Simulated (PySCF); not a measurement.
**[Gd(OCH3)2]+ at several levels of theory**

Computed with PySCF 2.14.0 (density fitting, no spin-orbit coupling) at the geometry relaxed with PBE0:

```xyz
11
[Gd(OCH3)2]+ (singlet in the valence; each metal's 4f electrons, 7 of them, lie in its core potential, out of spins and levels)
Gd    0.0000    0.0000   -0.4685
O     1.6183   -0.0085    0.6672
C     2.5769   -0.0091    1.6937
H     3.5706    0.2302    1.2840
H     2.3221    0.7381    2.4617
H     2.6245   -0.9999    2.1723
O    -1.6183    0.0085    0.6672
C    -2.5769    0.0091    1.6937
H    -3.5706   -0.2302    1.2840
H    -2.3221   -0.7381    2.4617
H    -2.6245    0.9999    2.1723
```

| level | basis | state | HOMO (eV) | gap (eV) | charge on Gd1 (e) | population of f-type functions on Gd1 (polarisation alone where 4f lies in the core) | dipole about the centre of mass (D) | largest force component (eV/Å) |
| --- | --- | --- | --- | --- | --- | --- | --- | --- |
| PBE0 | Gd lcecp-1-SVP with ECP53, O def2-SVP, C def2-SVP, H def2-SVP | singlet | -12.00 | 5.37 | 1.42 | 0.08 | 3.13 | 0.01 |
| PBE0 | Gd lcecp-1-TZVP with ECP53, O def2-TZVP, C def2-TZVP, H def2-TZVP | singlet | -12.02 | 5.39 | 1.67 | 0.09 | 3.34 | 0.35 |

In the lcecp rows the 4f levels are missing from HOMO and gap, and the state counts the valence alone.

Charges are Mulliken's, which hang on the basis. The relaxation used the grid (50, 194), these runs (75, 302) or, all-electron (x2c bases, spin-free X2C Hamiltonian), (99, 590).

Problem. A further run in the first row's basis gives HOMO (eV) -10.45, gap (eV) 3.05, charge on Gd1 (e) 1.23, population of f-type functions on Gd1 (polarisation alone where 4f lies in the core) 0.08, dipole about the centre of mass (D) 2.60, largest force component (eV/Å) 0.95. Which level was it?
A. HF
B. BLYP

Solution. B. The others give HOMO -15.61 eV (HF).

In the first row's basis the gap widens with exact exchange: 3.1 eV for BLYP (none); 5.4 eV for PBE0 (a fixed share); 11.0 eV for Hartree–Fock (rising or full at long range).

A frequency check found unstable modes (2, the lowest at -37 cm⁻¹), so the relaxed geometry is a saddle point, or these are noise. An lcecp potential fixes the number of 4f electrons, so in runs with it no electron can move into or out of that shell.

Cost: 4 timed runs behind this (inputs of 11 atoms) needed 3.5 to 24 s of wall time each, on 2 threads of Arm Neoverse V1. The hosts were shared with other jobs, which can slow a run.
